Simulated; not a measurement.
Isolated molecules relaxed with PBE0-D4/def2-TZVP; ΔE leaves out vibrations. CCSD(T)/CBS adds triple-zeta CCSD(T) − MP2 to the extrapolated MP2 energy (def2 sets, frozen cores). This one scheme is used for every species. DFT in def2-TZVPP. B3LYP here is the variant with VWN-RPA as its local correlation; programs differ in this. Each species was taken in one conformer, which may not be the lowest.

`[AlH2][SiH2]Cl` + `BNCC` → `BN(CC)[SiH2]Cl` + `[AlH3]`  (cleavage of the Si–Al bond)

```tsv
level	ΔE (kcal/mol)	difference from CCSD(T)/CBS
PBE-D4	-6.1	5.5
r2SCAN-D4	-9.6	2.0
PBE0-D4	-7.7	3.9
B3LYP-D4	-10.8	0.8
ωB97X-V	-11.0	0.6
ωB97M-V	-12.6	-1.0
B2PLYP	-10.6	1.0
PBE	-4.1	7.5
r2SCAN	-9.0	2.6
PBE0	-5.9	5.7
B3LYP	-7.7	3.9
HF/def2-TZVPP	-11.7	-0.1
MP2/def2-TZVPP	-14.6	-3.0
SCS-MP2/def2-TZVPP	-14.0	-2.4
CCSD/def2-TZVPP	-11.6	0.0
CCSD(T)/def2-TZVPP	-11.9	-0.3
HF/def2-QZVPP	-12.0	-0.4
MP2/def2-QZVPP	-14.5	-2.9
SCS-MP2/def2-QZVPP	-13.9	-2.3
HF/CBS(def2)	-12.0	-0.4
MP2/CBS(def2)	-14.3	-2.7
CCSD/CBS(def2)	-11.4	0.2
CCSD(T)/CBS	-11.6	0
```

Largest T1 diagnostic among the species: 0.012.

From PBE to PBE0 (25 % exact exchange), in def2-TZVPP and without D4, ΔE moves by −1.8 kcal/mol. The D4 term adds −3.2 kcal/mol with B3LYP and −1.8 kcal/mol with PBE0; it sums over pairs of atoms, weighted by their polarisabilities, and B3LYP, whose exchange is more repulsive, gets the larger term.

CCSD(T)/CBS has its own doubt, a few kJ/mol and more with outer-core shells, so smaller differences from it don't rank the levels.

Wall-clock times of runs on species here (4 to 15 atoms): PBE0-D4/def2-TZVPP single point (4 runs), 0.35 to 3.3 s each on 2 threads, plus one NVIDIA H100 GPU for one of the runs; PBE0-D4/def2-TZVP vibrational analysis (3 runs), 6 s to 2.9 min each on 2 threads. They ran on AMD EPYC 7R13 or Arm Neoverse V1 (where recorded). Some hosts and some GPUs were shared, and the program was a development build.
